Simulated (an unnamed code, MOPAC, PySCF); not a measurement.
Species: C5H11O, charge 0, multiplicity 2. SMILES: C[C](C)CCO
Geometry: optimised at B3LYP-D3(BJ)/def2-TZVP (unnamed code).

Quantity: enthalpy of formation at 298 K, in kcal/mol. Conventions: non-relativistic; valence correlation only; no dispersion term unless named; open shells spin-unrestricted; no spin-orbit coupling; 6-31G* and kin with 6d, 5d where marked. CBS(X,Y): correlation extrapolated as X^-3; Hartree-Fock from the larger set. The bracket is a focal-point correction in the basis named. Ab initio and DFT rows: single points at B3LYP-D3(BJ) geometries (unnamed code), with unscaled harmonic terms from B3LYP/6-31G* (unnamed code) at its own minima, enthalpies of formation by atomisation with measured atoms. Semi-empirical rows: MOPAC heats of formation at their own minima for 298 K.

Coupled cluster (unnamed code) is a level with limits of its own, used here on species with T1 under 0.025 (0.045 for open shells) and stable references: RI-MP2/CBS(cc-pVTZ,cc-pVQZ)+[CCSD(T)-MP2]/cc-pVTZ.

Value to compare with, RI-MP2/CBS(cc-pVTZ,cc-pVQZ)+[CCSD(T)-MP2]/cc-pVTZ (unnamed code): -25.6 kcal/mol.

| level | program | enthalpy of formation at 298 K (kcal/mol) | difference |
|---|---|---|---|
| PM3 | MOPAC | -52.6 | -27.0 |
| MNDO | MOPAC | -57.7 | -32.1 |
| HF/3-21G | unnamed code | 435.9 | 461.5 |
| PBE/STO-3G | unnamed code | -342.2 | -316.6 |
| PBE/3-21G | unnamed code | -39.4 | -13.8 |
| PBE/6-31G* | unnamed code | -56.8 | -31.2 |
| B3LYP/def2-SVP | unnamed code | -26.1 | -0.5 |
| MP2/6-31G* | unnamed code | 97.3 | 122.9 |
| B3PW91/6-31G* (5d) | PySCF | -26.0 | -0.4 |
| B3LYP/def2-TZVPD | unnamed code | -14.9 | 10.7 |
| B3LYP-D3(BJ)/def2-TZVPD | unnamed code + dftd3 | -28.2 | -2.6 |
| B2PLYP-D3(BJ)/def2-TZVPD | unnamed code + dftd3 | -10.9 | 14.7 |

Among the 9 habitual levels, HF/3-21G lies farthest from RI-MP2/CBS(cc-pVTZ,cc-pVQZ)+[CCSD(T)-MP2]/cc-pVTZ (unnamed code) (461.5 kcal/mol); 2 of 9 lie above it, and their mean absolute difference is 111.8 kcal/mol, the median 31.2. One case shows no general order.

The levels are drawn from those run, B3LYP/6-31G* more often than the rest, none by its result; left out are runs that failed, that the program found above a lower state of the same kind, or whose <S^2> lies over 0.5 above the pure value.
